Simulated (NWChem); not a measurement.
```csv
,SMILES,formula,geometry optimised at
A,SB(O)O,BH3SO2,PBE0/def2-SVP
B,[F][Be][SeH],BeHSeF,PBE0/def2-SVP
C,[O]=[Cr](=[O])=[O],CrO3,PBE0/def2-SVP
D,C=C(Br)I,C2H2BrI,PBE0/def2-SVP
```

Question: Rank by vertical ionisation energy (ΔSCF), lowest first, as NWChem gives it at PBE/def2-SVP; def2 core potentials past Kr. Flexible species stand in one conformer each, which need not be the lowest.

Answer: D (8.89 eV), A (9.52 eV), B (9.88 eV), C (11.35 eV)
